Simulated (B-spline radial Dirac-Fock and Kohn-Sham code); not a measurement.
# Bh: non-radiative channels of the N5 vacancy

System: atomic bohrium, configuration [Rn] 5f14 6d5 7s2 (predicted ground configuration).

These are calculated numbers from a B-spline atomic structure program; the model is a relativistic independent-particle model: LDA orbitals of the hole state, radiative multipoles to third order, Auger rates from the Coulomb interaction with a continuum orbital, Dirac-Fock energies. Kinetic energies are configuration averages from the vacuum level; the two-hole energies are estimated from single-hole states.

| transition | kinetic energy (eV) | width (meV) | share (%) |
| --- | --- | --- | --- |
| N5-N6O3 | 60.04 | 108 | 1.6 |
| N5-N7O3 | 86.88 | 896 | 13.0 |
| N5-N6O5 | 231.8 | 798 | 11.6 |
| N5-N7O4 | 235.4 | 948 | 13.8 |
| N5-N7O5 | 258.8 | 1580 | 23.0 |
| N5-N7P1 | 372.5 | 215 | 3.1 |
| N5-N7P2 | 408.5 | 199 | 2.9 |
| N5-N7O6 | 433.2 | 144 | 2.1 |
| N5-N7O7 | 437.9 | 211 | 3.1 |
| N5-N7P3 | 438.7 | 138 | 2.0 |
| N5-O2O5 | 527.6 | 104 | 1.5 |
| N5-O3O5 | 682.2 | 129 | 1.9 |
| N5-O4O5 | 828.0 | 136 | 2.0 |
| N5-O5O5 | 851.0 | 149 | 2.2 |
| N5-O5O6 | 1024.0 | 139 | 2.0 |
| N5-O5O7 | 1029.5 | 166 | 2.4 |

Coster-Kronig rates are the weakest part of this model and often come out 1.5 to 2.5 times too large. The listed channels hold 88 % of the non-radiative rate. Summed by principal shells, of 6.88 eV in all: NNO 69.6 %, NOO 17.6 %, NNP 10.4 %, NOP 1.8 %, NNQ 0.4 %.
